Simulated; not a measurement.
The gradient vanishes at this geometry of [TiF4]+ (point group D2d).

```xyz
5

Ti    -0.0001    -0.0005     0.0001
F      1.6867     0.4813    -0.6976
F      1.4867    -0.9064     0.7303
F     -1.6747    -0.4953    -0.7177
F     -1.4986     0.9210     0.6850
```
Charge +1, spin multiplicity 4.

**Question.** Minimum or saddle, according to r2SCAN/def2-TZVP, unrestricted?

**Answer.** Minimum. Vibrational wavenumbers (cm⁻¹): 67, 82, 82, 300, 324, 324, 346, 570, 731. At this level the state lies 102.7 kcal/mol above the end found at multiplicity 2. At this point <S²> = 3.77.
